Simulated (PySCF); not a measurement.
An unknown shows these calculated signals:

¹H NMR (300 MHz, computed): δ 6.58 (m, 1H), 6.47 (m, 1H), 6.28 (m, 1H), 5.07 (m, 1H), 2.65 (m, 1H), 2.64 (m, 1H), 2.24 (m, 1H), 1.69 (d, 1H), 1.45 (m, 1H), 1.43 (m, 1H).

¹³C{¹H} NMR (computed): δ 144.5 (CH2), 144.0 (CH), 91.8 (C), 75.5 (CH), 29.6 (CH2), 20.9 (CH), 12.5 (CH2).

Non-relativistic Hamiltonian, no solvent, one conformer. GIAO PBE0/pcSseg-1 shieldings; GFN2-xTB geometry; PySCF 2.14.0 with density-fitted response routines.

δ = σ(ref) − σ, references computed at the same level: ¹H (σref 31.72) and ¹³C (σref 186.93) against TMS.

Question: Which of these does the molecule contain: an N-methyl group, an amide, a vinyl group CH=CH2, a benzene ring, a C≡C triple bond, a Si–H bond?

Answer: 
- An N-methyl group: no.
- An amide: no.
- A vinyl group CH=CH2: yes (δC 144.5, 144.0; δH 6.47 (m), 6.28 (m), 6.58 (m)).
- A benzene ring: no.
- A C≡C triple bond: yes (δC 75.5, 91.8; δH 1.69 (d)).
- A Si–H bond: yes (δH 5.07 (m)).

The data belong to `C#C[C@@H]1CC[Si@H]1C=C`, C7H10Si; they needn't prove each group on their own.

Carbon signals by region: 2 in the sp2 and nitrile region (100–160 ppm), 2 at 50–100 ppm, 3 below 50 ppm.

Shifts are as computed. Against solution values, carbons near 30 ppm lie about +3 ppm off and those near 130 ppm about +5 ppm. Of 1211 compounds with measured shifts, 218 miss one by over three times the rms of a fit or turn the order of signals round; such compounds aren't used in these exercises. No couplings were computed; multiplicities are counted from neighbouring protons, with m where these are inequivalent, close in shift, in a saturated or five-membered ring or joined by F or P, and br s for small geminal =CH2 splittings.

The PBE0/pcSseg-1 NMR shielding run behind this (18 atoms in its input) needed 30 s of wall time on one thread of Arm Neoverse V1, with a peak memory of 0.91 GiB. The host was shared with other jobs.
